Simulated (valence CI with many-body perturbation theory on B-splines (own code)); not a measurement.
**Pa40+: what each term of the Hamiltonian does**

Computed by configuration interaction combined with many-body perturbation theory (CI+MBPT): five valence electrons over a frozen Dirac-Fock core [Kr] 4d10, radial functions for each j: 7 s, 7 p, 7 d, 7 f, 4 g, 2 h, with the one-electron correlation potential Σ1 (screened to all orders), the two-electron term Σ2, the three-electron term Σ3, Breit, model QED; selected single and double excitations, second order for the rest, scaled by the run's own slope (own B-spline code, finite nucleus).

The last digits are not significant, and no measured levels were compared; by estimate large intervals hold to a few tenths of a per cent, small ones and those within an open d or f shell to about a per cent. Core correlation moves these levels by up to 7900 cm⁻¹, and in measured spectra 5 to 20 % of such shifts remained as error; rates that hang on mixing are uncertain with them. Among the levels kept, up to 570 cm⁻¹ of a level comes from second order outside the variational space, and about a tenth of that is noise between levels of different J, which matters for small intervals. Only levels of the ground parity were solved; by the run's estimate the other parity begins above the list, which can be wrong where configurations are misplaced.

Each rung adds one term. CI alone is the Dirac-Coulomb CI over the frozen core; QED comes last and gives the full result, which names the levels. Energies are above (4f5/2^5) J=5/2 on the same rung, in cm⁻¹. A blank means that the level has no clear partner on that rung.

Levels are named by their leading jj configuration (3d3/2^4 stands for four electrons in 3d with j = 3/2), which in mixed levels can hold well under half, so a name can repeat and another be missing. Letters in brackets count levels of one name in rising energy.

| Level | CI alone |
| --- | --- |
| (4f5/2^4 4f7/2) J=7/2 [a] | 72378 |
| (4f5/2^4 4f7/2) J=5/2 [a] | 84420 |
| (4f5/2^4 4f7/2) J=3/2 [a] | 90171 |
| (4f5/2^4 4f7/2) J=1/2 | 101522 |
| (4f5/2^4 4f7/2) J=9/2 [a] | 110589 |
| (4f5/2^4 4f7/2) J=15/2 | 119406 |
| (4f5/2^4 4f7/2) J=11/2 [a] | 126168 |
| (4f5/2^4 4f7/2) J=13/2 | 133655 |
| (4f5/2^4 4f7/2) J=7/2 [b] | 130847 |
| (4f5/2^4 4f7/2) J=9/2 [b] | 152833 |
| (4f5/2^4 4f7/2) J=5/2 [b] | 167261 |
| (4f5/2^4 4f7/2) J=11/2 [b] | 175275 |
| (4f5/2^3 4f7/2^2) J=9/2 [a] | 182806 |
| (4f5/2^3 4f7/2^2) J=5/2 [a] | 183323 |
| (4f5/2^3 4f7/2^2) J=15/2 [a] | 193228 |
| (4f5/2^3 4f7/2^2) J=11/2 [a] | 194256 |

**Question.** What do these energies become with core correlation, Breit and QED?

**Answer.** (4f5/2^4 4f7/2) J=7/2 [a] 72951 (+574); (4f5/2^4 4f7/2) J=5/2 [a] 84659 (+239); (4f5/2^4 4f7/2) J=3/2 [a] 90690 (+519); (4f5/2^4 4f7/2) J=1/2 101255 (-267); (4f5/2^4 4f7/2) J=9/2 [a] 109179 (-1409); (4f5/2^4 4f7/2) J=15/2 114177 (-5229); (4f5/2^4 4f7/2) J=11/2 [a] 123154 (-3014); (4f5/2^4 4f7/2) J=13/2 128849 (-4806); (4f5/2^4 4f7/2) J=7/2 [b] 129574 (-1273); (4f5/2^4 4f7/2) J=9/2 [b] 149776 (-3057); (4f5/2^4 4f7/2) J=5/2 [b] 165700 (-1561); (4f5/2^4 4f7/2) J=11/2 [b] 171320 (-3956); (4f5/2^3 4f7/2^2) J=9/2 [a] 182331 (-475); (4f5/2^3 4f7/2^2) J=5/2 [a] 183637 (+314); (4f5/2^3 4f7/2^2) J=15/2 [a] 189479 (-3748); (4f5/2^3 4f7/2^2) J=11/2 [a] 192270 (-1986).

**Question.** How does the ionisation energy move along the ladder, and which term matters most?

**Answer.** CI alone 1814.8, + Σ1 1818.5, + Σ2 1832.2, + Σ3 1832.3, + Breit 1831.5, + QED 1831.6 eV. The largest step is Σ2, 13.7 eV. NIST lists 1830 ± 90 eV (theoretical).

Time and hardware: the run behind this needed 8.2 min of wall time on one thread of Intel Xeon at 2.3 GHz. The host was shared with other jobs.
